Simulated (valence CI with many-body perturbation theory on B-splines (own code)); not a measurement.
Valence orbitals of Fm68+

Computed by configuration interaction combined with many-body perturbation theory (CI+MBPT): four valence electrons over a frozen Dirac-Fock core [Ar] 3d10, radial functions for each j: 11 s, 11 p, 9 d, 7 f, 5 g, 2 h, 1 i, with the one-electron correlation potential Σ1 (screened to all orders), the two-electron term Σ2, the three-electron term Σ3, Breit, model QED; selected single and double excitations, second order for the rest (own B-spline code, finite nucleus).

No measured spectrum was set against this ion. As an estimate, large intervals hold to a few tenths of a per cent, small ones and those within an open d or f shell to about a per cent.

These are the spectroscopic orbitals of the CI (the correlating ones are not listed), shaped by the core and the other valence electrons. h is the expectation value of the core's Dirac-Fock operator, without the valence repulsion; Σ1 is computed up to l = 3 at one energy for each symmetry, that of its lowest orbital but kept below the first core excitation, so for empty shells it is not the orbital's own correlation shift; Breit and QED include the response of the core.

```
Orbital  h (hartree)  Σ1 (cm⁻¹)  Breit (cm⁻¹)  QED (cm⁻¹)  ⟨r⟩ (bohr)
  4s1/2      -215.76     -17903         54208       40820      0.2533
  5s1/2       -129.9      -6560         24346       19001      0.4224
  6s1/2      -86.736      -3207         12730       10233      0.6360
  7s1/2      -61.996      -1836          7590        6151      0.8925
  4p1/2      -209.45     -19781         84618        7005      0.2477
  5p1/2      -126.79      -7293         38454        3278      0.4202
  6p1/2      -85.006      -3614         20192        1790      0.6362
  7p1/2      -60.936      -2083         12129        1084      0.8953
  4p3/2      -190.51     -14660         40741        8169      0.2743
  5p3/2      -117.76      -5967         19117        3920      0.4541
  6p3/2          -80      -3087         12067        2180      0.6773
  7p3/2      -57.877      -1823          7361        1337      0.9437
  4d3/2      -181.57     -17991         36492       -1137      0.2601
  5d3/2      -113.42      -7059         17345        -466      0.4444
  6d3/2      -77.577      -3616          9591        -238      0.6718
  4d5/2      -177.82     -16095         23556         600      0.2669
  5d5/2      -111.57      -6299         10725         365      0.4528
  6d5/2      -76.527      -3230          5987         226      0.6818
  4f5/2      -168.63     -16875         17232       -1260      0.2370
  5f5/2      -107.43      -5558          7268        -595      0.4283
  4f7/2      -167.44     -15442          8416        -433      0.2400
  5f7/2      -106.78      -5126          3634        -178      0.4319
  5g7/2      -104.47                     1022        -174      0.3878
  5g9/2      -104.18                      194        21.1      0.3896
```

Among the shells of the start configuration 4s2 4p2, Σ1 is largest in size for 4p1/2, where it is 0.043 % of h.

Lowest root of each symmetry, sizes in configuration state functions:

| J | Parity | Roots | Reference | Variational | Second order | Change by selected CI (cm⁻¹) | Change by second order (cm⁻¹) |
| --- | --- | --- | --- | --- | --- | --- | --- |
| 0 | even | 8 | 34 | 16231 | 47763 | -11013 | -1 |
| 1 | even | 10 | 70 | 36725 | 141373 | -8776 | -4 |
| 2 | even | 16 | 106 | 39996 | 273651 | -9523 | -24 |
| 3 | even | 11 | 96 | 39997 | 329421 | -14582 | -44 |
| 4 | even | 6 | 82 | 39994 | 272808 | -16298 | -31 |
| 5 | even | 2 | 47 | 24583 | 245266 | -10205 | -23 |
| 0 | odd | 3 | 16 | 10284 | 49823 | -10832 | -3 |
| 1 | odd | 7 | 44 | 29171 | 133999 | -12735 | -4 |
| 2 | odd | 10 | 57 | 39995 | 239623 | -10480 | -8 |
| 3 | odd | 7 | 53 | 39999 | 321890 | -12950 | -20 |
| 4 | odd | 3 | 37 | 30832 | 259979 | -22324 | -14 |

Time and hardware: the run behind this needed 3.5 min of wall time on one thread of Arm Neoverse V1. The host was shared, so the time is rough.
